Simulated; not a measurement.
# A geometry optimisation of CH5GaMgSe with r2SCAN-D4/def2-SVP

The starting geometry of this gas-phase singlet was optimised with GFN2-xTB.

```xyz
9

C     0.3404   -0.9574    1.2227
Ga   -1.0120    0.7344    1.6415
Mg    0.9978   -0.8962   -1.3422
Se   -0.4579    1.1278   -1.5158
H     1.2947   -0.5345    0.8309
H     0.6208   -1.6405    2.0399
H    -0.1285   -1.5923    0.4349
H     1.9960   -1.8694   -2.0698
H    -1.6472    0.4688   -1.9625
```

Q: Predict what it relaxes into with r2SCAN-D4/def2-SVP.

A: New bonds form, giving a structure given below by its coordinates. Distances that change by over a tenth: C1–Mg3 (2.65 → 2.26 Å), Mg3–H7 (2.22 → 2.95 Å). Contacts that close: Ga2–Mg3 (3.95 → 2.99 Å), Ga2–Se4 (3.23 → 2.71 Å).

The energy falls by 0.56 eV over 25 steps:

```tsv
step	E − E(last) (eV)
1	0.561
4	0.305
6	0.221
9	0.103
12	0.067
14	0.029
17	0.007
20	0.000
22	0.000
25	0.000
```

Final geometry (Å):

```xyz
9

C     0.5932   -1.1290    1.0493
Ga   -1.5402   -0.3819    0.6535
Mg    0.7681   -0.8534   -1.1913
Se   -0.4736    1.4205   -1.0694
H     1.6920   -1.0447    0.8560
H     0.4714   -0.4494    1.9198
H     0.4588   -2.1504    1.4446
H     1.5646   -1.8728   -2.2990
H    -1.5302    1.3018   -2.0838
```

Frequencies at the end are all real (lowest 69 cm⁻¹). Run with an electronic-structure code, 87 s on 2 threads of Arm Neoverse V2, with other jobs on the host.
